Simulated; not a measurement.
Geometry (Å), basis def2-TZVPD:
```xyz
2

Cl     0.00000     0.00000    -1.35531
Cl     0.00000     0.00000     1.35531
```

Output of a run of the program:

```
Functional definition: r2SCAN0
integrals: 0.02 GiB planned
616 factors; their error is unknown
mean field: 0.34 GiB planned
mean field evaluation 1: about -25045.1877 eV, gradient 1.1e1 eV
mean field evaluation 2: about -25045.3784 eV, gradient 1.0e1 eV
mean field evaluation 4: about -25045.7829 eV, gradient 5.1e-1 eV
mean field evaluation 8: about -25045.8422 eV, gradient 2.4e-3 eV
mean field evaluation 16: about -25045.6575 eV, gradient 1.9e0 eV
mean field -25045.84222972 eV, -920.4177252605 hartree, gradient 1.8e-5 eV, S^2 0.757497; 1 other end points of the search recorded, 0 dependent functions left out
the calculation of the forces begins
reference -25045.84225852 eV, -920.4177263190 hartree; 18, 17 occupied and 74, 75 virtual orbitals, 616 factors
Total energy: -25045.84225852 eV, -920.4177263190 hartree
Atom 0 at    -0.000000    -0.000000    -1.355307 Å, force     0.000000     0.000000     0.271778 eV/Å
Atom 1 at     0.000000     0.000000     1.355307 Å, force    -0.000000    -0.000000    -0.271778 eV/Å
Dipole moment:     0.000000    -0.000000    -0.000000 e Å
```

Write an input that produces this run.

This is not unique; one that fits is 
Input:
```yaml
crystal:
  periodic: [false, false, false]
  atoms:
    - {symbol: Cl, position_ang: [-0.00000000, -0.00000000, -1.35530721]}
    - {symbol: Cl, position_ang: [0.00000000, 0.00000000, 1.35530721]}
basis:
  gaussian:
    orbitals: def2-TZVPD
hamiltonian:
  xc: {name: r2SCAN0}
total_charge: -1
magnetization: {spin_polarized: true, initial_magnetization: 1}
output: {forces: true}
```
